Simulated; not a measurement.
Q: These are the eigenvalues of the occupied orbitals of an atom or ion with whole-number occupations (eV). Calculated with a radial shooting solver on a logarithmic mesh with Libxc functionals: non-relativistic Kohn-Sham, LB94 model potential, spin-polarised, spherical densities, point nucleus.

orbital  eigenvalue
1s up     -116050.9
1s down   -116043.6
2s down   -26768.42
2s up     -26766.23
2p down   -26294.83
2p up     -26294.36
3s up     -11496.57

Which element is it, and in what charge state? The configuration may be excited. Open shells, if any, are filled with parallel spins first.

A: Z = 95, americium, charge +84: Am84+ in [Ne] 3s1. The list shows which subshells hold electrons but not how many an open one holds; the 1s level, -4264.8 hartree, gives Z - s = 92.4 by -(Z - s)^2/2, which with screening narrows Z to a few neighbours, and the depths of the outer levels then fix element, charge and occupations together.

The calculation behind this took 0.08 s of wall time on one thread (processor not recorded).
